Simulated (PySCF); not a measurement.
Mo(CO)6, C6MoO6 (singlet state).
Bonds: Mo1–C2, Mo1–C4, Mo1–C6, Mo1–C8, Mo1–C10, Mo1–C12, C2–O3, C4–O5, C6–O7, C8–O9, C10–O11, C12–O13.

Computed with PBE0-D3(BJ)/def2-SVP geometry optimisation, gas phase, def2 core potentials past Kr in PySCF.

Q: How far are the bound atoms from Mo1?

A: 6 atoms: C8 2.053 Å, C10 2.053 Å, C4 2.053 Å, C2 2.053 Å, C6 2.053 Å, C12 2.053 Å. The nearest atom not counted as bound is O9, at 3.19 Å (others tie with it).

Q: List the angles at Mo1.

A: 
| angle | degrees | distance of the outer atoms (Å) |
| --- | --- | --- |
| C10–Mo1–C12 | 179.9 | 4.11 |
| C6–Mo1–C8 | 179.9 | 4.11 |
| C2–Mo1–C4 | 179.9 | 4.11 |
| C4–Mo1–C12 | 90.1 | 2.91 |
| C2–Mo1–C6 | 90.1 | 2.91 |
| C8–Mo1–C10 | 90.0 | 2.90 |
| C4–Mo1–C6 | 90.0 | 2.90 |
| C6–Mo1–C12 | 90.0 | 2.90 |
| C6–Mo1–C10 | 90.0 | 2.90 |
| C2–Mo1–C8 | 90.0 | 2.90 |
| C2–Mo1–C10 | 90.0 | 2.90 |
| C2–Mo1–C12 | 90.0 | 2.90 |
| C4–Mo1–C10 | 90.0 | 2.90 |
| C8–Mo1–C12 | 89.9 | 2.90 |
| C4–Mo1–C8 | 89.9 | 2.90 |

Q: What is the shape at Mo1?

A: Octahedral: the three widest angles are 179.9°, 179.9° and 179.9°, the others run from 89.9° to 90.1°.

Q: What are the other bond lengths?

A: C2–O3 and 5 like bonds 1.141 Å.

Q: Give some angles away from the centre.

A: Mo1–C2–O3 179.9°.

Q: What are the rotational constants (commonest isotopes, rigid rotor)?

A: A = 591.4, B = 591.2, C = 590.8 MHz: a spherical top.

Point group: Oh (tolerance 0.08 Å). Charge 0, singlet. Whether it is a minimum is left open (no frequencies).

The PBE0-D3(BJ)/def2-SVP geometry optimisation behind this (13 atoms in its input) needed 5.1 min of wall time on one thread of Intel Xeon Platinum 8259CL, with a peak memory of 0.98 GiB. The host was shared, so the time is rough.
